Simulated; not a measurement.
A set of 12 reactions (atomization), with CCSD(T)/CBS values in kJ/mol:

```
                                                 reaction      ΔE
                     `C/C(I)=C/O` → 3 C• + 5 H• + I• + O•  3869.5
         `O[Si]([S])(Cl)Cl`• → 2 Cl• + H• + O• + S• + Si•  2047.8
                   `C=[CH][InH][CH3]` → 3 C• + 7 H• + In•  3861.6
                            `CC/C=C/S` → 4 C• + 8 H• + S•  5076.8
 `O[B](I)[Zn][SH]` → B• + 2 H• + I• + O• + S• + Zn (atom)  2112.5
                `CN(BF)CF` → B• + 2 C• + 2 F• + 6 H• + N•  4798.3
                         `C=NC(=C)N` → 3 C• + 6 H• + 2 N•  4409.4
                    `CC(C)(O)Cl` → 3 C• + Cl• + 7 H• + O•  4581.2
`OB1C[CH2][Zn][CH2]1` → B• + 3 C• + 7 H• + O• + Zn (atom)  4938.3
      `B[CH2][Zn][NH2]` → B• + C• + 6 H• + N• + Zn (atom)  3246.8
   `C[O][Al]([CH3])[SiH3]` → Al• + 2 C• + 9 H• + O• + Si•  4878.8
       `O[SiH]1CN=C1F` → 2 C• + F• + 4 H• + N• + O• + Si•  4001.8
```

Program: an electronic-structure code. Geometries: PBE0-D4/def2-TZVP. ΔE: electronic, gas phase. CBS: MP2 limit from def2 TZ/QZ plus the TZ coupled-cluster correction, frozen cores. This one scheme is used for every species, atoms too. For atomizations the MP2-based limit and the directly extrapolated one differ by several kJ/mol either way, and by 10 to 25 for some Ge, Se and Sn compounds, so smaller differences from it don't rank the levels. Double bonds are as drawn, so ΔE can hold a change between cis and trans. Functionals use def2-TZVPP. B3LYP here is the variant with VWN-RPA as its local correlation; programs differ in this. HSE06 is defined as in plane-wave codes. Open shells (•) are unrestricted, without spin–orbit coupling. Spin–orbit coupling would lower the free atoms: a little for Al, B, C, Cl, F, O, S, Si; strongly for I, In. def2 core potentials past Kr. For I, In outer-core shells are correlated without core-valence functions, so the limit isn't a true one: a few kJ/mol of doubt a bond, and 10 to 20 or more in all where bonds break to atoms. Scalar relativity is left out up to krypton. One conformer a species, not always the lowest.

(1) Give the mean, mean absolute and largest difference (level minus CCSD(T)/CBS, kJ/mol) for: LDA (SPW92), BLYP-D4, r2SCAN-D4, B97M-V, HSE06-D4, CAM-B3LYP-D4, revPBE, B3LYP, r2SCANh, CAM-B3LYP, LC-ωPBE, MP2/def2-TZVPP, CCSD/def2-TZVPP, CCSD(T)/def2-TZVPP. (Best estimate.)

The largest T1 diagnostic in the set is 0.018, for Al• (customary mark 0.045).

CCSD(T)/CBS is a level of theory with its own doubt, and the functionals carry their triple-zeta basis error, so these figures describe this set and don't rank the functionals.

Results:

(1) Computed: 
```
             level    mean  mean absolute  largest
       LDA (SPW92)   609.4          609.4    769.5
           BLYP-D4    -6.7           28.4     74.0
         r2SCAN-D4    20.5           21.2     59.7
            B97M-V    10.0           11.8     30.8
          HSE06-D4    24.4           29.6     61.8
      CAM-B3LYP-D4    14.6           23.3     59.2
            revPBE   -74.0           74.0   -148.6
             B3LYP   -40.5           42.8    -77.0
           r2SCANh   -12.4           19.1    -37.6
         CAM-B3LYP    -4.3           20.4    -48.6
           LC-ωPBE    -0.7           21.7     46.6
    MP2/def2-TZVPP   -25.6           31.2    -89.2
   CCSD/def2-TZVPP  -170.6          170.6   -215.8
CCSD(T)/def2-TZVPP  -104.8          104.8   -129.6
```

Wall-clock times of runs on species here (6 to 14 atoms): BLYP-D4/def2-TZVPP single point (12 runs), 1.3 to 7.5 s each on 2 to 4 threads, plus one NVIDIA H100 GPU for one of the runs; PBE0-D4/def2-TZVPP single point (12 runs), 1.8 to 16 s each on 2 to 4 threads, plus one NVIDIA H100 GPU for one of the runs; r2SCAN-D4/def2-TZVPP single point (12 runs), 2.6 to 25 s each on 2 to 4 threads, plus one NVIDIA H100 GPU for one of the runs; B3LYP-D4/def2-TZVPP single point (12 runs), 2.8 to 21 s each on 2 to 4 threads, plus one NVIDIA H100 GPU for one of the runs; PBE0-D4/def2-TZVP relaxation (12 runs), 20 s to 2.7 min each on 2 to 4 threads, plus one NVIDIA H100 GPU for one of the runs; CCSD(T)/def2-TZVPP single point (9 runs), 74 s to 7.6 min each on 4 threads. They ran on various AMD EPYC, Arm Neoverse and Intel Xeon processors. The hosts and some GPUs were shared, and the program was a development build.
